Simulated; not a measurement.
Species: Sg+. Configuration: [Rn] 5f14 6d3 7s2. Calculated with a radial shooting solver on a logarithmic mesh with Libxc functionals: Dirac Kohn-Sham, XLYP, spin-unpolarised, spherical densities, finite nucleus; open shells are shared between the two j in proportion to 2j + 1; Fermi nuclear charge, rms radius 5.97 fm (estimated from 0.836 A^(1/3) + 0.57 fm).

X-ray form factor f0, the Fourier transform of the density (f0(0) = 105):

sin(theta)/lambda (1/angstrom)  f0 (electrons)
0.05                                   103.704
0.1                                    100.288
0.15                                    95.730
0.2                                     90.816
0.25                                    85.930
0.3                                     81.210
0.4                                     72.476
0.5                                     64.891
0.6                                     58.517
0.8                                     48.806
1                                       41.890
1.25                                    35.525
1.5                                     30.529
2                                       22.696

Time and hardware: the run behind this needed 0.2 s (wall time) on one thread (processor not recorded).
